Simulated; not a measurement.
BMe2(k2-BH4) (C2H10B2), relaxed as a singlet with RKS PBE0-D4/def2-SVP, starting from the GFN2-xTB geometry. Force threshold 0.02 eV/Å.

Start:

| atom | x (Å) | y (Å) | z (Å) |
| --- | --- | --- | --- |
| B1 | -0.0370 | 0.0235 | 0.0171 |
| C2 | -1.2829 | 0.3778 | -0.9218 |
| H3 | -2.2057 | -0.0593 | -0.5429 |
| H4 | -1.1584 | 0.0290 | -1.9446 |
| H5 | -1.4529 | 1.4529 | -0.9677 |
| C6 | -0.1142 | 0.4567 | 1.5549 |
| H7 | -0.9711 | 0.0070 | 2.0542 |
| H8 | -0.2342 | 1.5346 | 1.6600 |
| H9 | 0.7714 | 0.1759 | 2.1214 |
| B10 | 1.4219 | -0.8516 | -0.6447 |
| H11 | 1.4765 | -1.1677 | -1.7746 |
| H12 | 2.3362 | -1.1108 | 0.0451 |
| H13 | 0.3228 | -1.2751 | -0.1112 |
| H14 | 1.1276 | 0.4070 | -0.5453 |

```
step  energy (eV)  largest force component (eV/Å)  SCF passes
   1   -3582.6448                           0.752          21
   2   -3582.7457                           0.239          22
   3   -3582.7530                           0.071          23
   4   -3582.7533                           0.034          21
   5   -3582.7534                           0.002          21
```

Force components are those of the run's own axes.

End:

```xyz
14

B    -0.0513    0.0305    0.0233
C    -1.2603    0.3624   -0.9414
H    -2.1887   -0.0900   -0.5544
H    -1.1184    0.0192   -1.9762
H    -1.4388    1.4506   -0.9629
C    -0.0830    0.4433    1.5500
H    -0.9567   -0.0110    2.0466
H    -0.2135    1.5345    1.6443
H     0.8169    0.1571    2.1130
B     1.3803   -0.8283   -0.6254
H     1.3985   -1.1404   -1.7900
H     2.2990   -1.0780    0.1145
H     0.2896   -1.2935   -0.0944
H     1.1264    0.4435   -0.5470
```

By distances, no bond broke or formed. The bond that changes most is B1–B10, from 1.83 to 1.79 Å (atoms count from 1).

No frequencies were taken in this run, so the end may be a saddle point.

Hardware: 4 threads of AMD EPYC 7R43 on a shared host. Wall time 15 s.
